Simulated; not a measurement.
Values are calculated unless marked as measured or tabulated.
Ac4+, 85 electrons, occupied as [Xe] 4f14 5d10 6s1 6p5 5f1 (not the ground configuration). Code: a radial shooting solver on a logarithmic mesh with Libxc functionals. Model: scalar-relativistic Kohn-Sham, BLYP, spin-polarised, spherical densities, finite nucleus; open shells are filled with parallel spins first (spin-orbit coupling, left out, can overturn this in heavy ions); Fermi nuclear charge, rms radius 5.6697 fm.

Normalised radial functions P(r) = r R(r), r in bohr:

r            6s up  5f down
0.0008791   0.0539   0.0000
0.001365    0.0714   0.0000
0.002119    0.0916   0.0000
0.003291    0.1113   0.0000
0.00511     0.1229   0.0000
0.007997    0.1118   0.0000
0.01242     0.0591   0.0002
0.01928    -0.0444   0.0009
0.02994    -0.1597   0.0040
0.04648    -0.1638   0.0160
0.07218     0.0523   0.0554
0.1121      0.2622   0.1537
0.174      -0.0185   0.3089
0.2702     -0.3658   0.3782
0.4195      0.1845   0.1289
0.6566      0.4698  -0.4100
1.02       -0.5149  -0.7958
1.583      -0.9482  -0.7565
2.458      -0.3854  -0.4392
3.817      -0.0404  -0.1356
5.926      -0.0007  -0.0142

6s up: eigenvalue -74.975 eV, 5 radial nodes at r = 0.0163, 0.0666, 0.171, 0.379, 0.835 bohr, <r> = 1.57 bohr, 90 % of the charge inside 2.21 bohr. 5f down (empty): eigenvalue -31.651 eV, 1 radial node at r = 0.473 bohr, <r> = 1.59 bohr, 90 % of the charge inside 2.54 bohr.

The calculation behind this took 0.23 s (wall time) on one thread (processor not recorded).
